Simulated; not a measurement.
Values are calculated unless marked as measured or tabulated.
Species: the lawrencium ion Lr4+. Configuration: [Rn] 5f13.

Level of theory: Dirac Kohn-Sham, Slater X-alpha with alpha = 0.667, spin-unpolarised, spherical densities, finite nucleus; open shells fill j = l - 1/2 first; Fermi nuclear charge, rms radius 5.95 fm (estimated from 0.836 A^(1/3) + 0.57 fm) (a radial shooting solver on a logarithmic mesh with Libxc functionals).

Energy parts (eV):
total: -1025717.12
kinetic: 1349678.46
electron-nucleus: -2731817.09
Hartree: 371763.31
exchange: -15341.80

Orbitals (lengths in bohr, moments of r in powers of bohr):
orbital,occ.,eigenvalue (eV),<r>
1s1/2,2,-153184.2,0.01144
2s1/2,2,-29960.89,0.04707
2p1/2,2,-29072.09,0.03734
2p3/2,4,-22249.37,0.04919
3s1/2,2,-7854.944,0.1234
3p1/2,2,-7433.169,0.1150
3p3/2,4,-5815.692,0.1361
3d3/2,4,-5149.980,0.1165
3d5/2,6,-4846.567,0.1225
4s1/2,2,-2156.512,0.2658
4p1/2,2,-1957.040,0.2621
4p3/2,4,-1511.923,0.3020
4d3/2,4,-1197.109,0.2948
4d5/2,6,-1119.536,0.3061
4f5/2,6,-704.3273,0.2873
4f7/2,8,-682.3949,0.2927
5s1/2,2,-537.4202,0.5356
5p1/2,2,-452.9232,0.5493
5p3/2,4,-333.7865,0.6324
5d3/2,4,-210.0802,0.6853
5d5/2,6,-192.6013,0.7131
6s1/2,2,-111.0680,1.161
6p1/2,2,-84.6444,1.272
6p3/2,4,-64.6735,1.515
5f5/2,6,-54.5933,0.9433
5f7/2,7,-51.7974,0.9706

The highest occupied level is 5f7/2 at -51.797 eV. The electron density at the nucleus is 1.567e+07 e/bohr^3. For comparison, the ionisation energy in NIST's Atomic Spectra Database is 56 eV (theoretical). In exact Kohn-Sham theory the highest level is minus the ionisation energy, but local and semilocal functionals leave it too shallow, through self-interaction and a potential that decays too fast; potentials with the right tail come closer.

Beside tabulated values, note that spin-unpolarised runs miss the spin-polarisation part of the exchange energy of open shells.

Run time: the calculation behind this took 0.18 s (wall time) on one thread (processor not recorded).
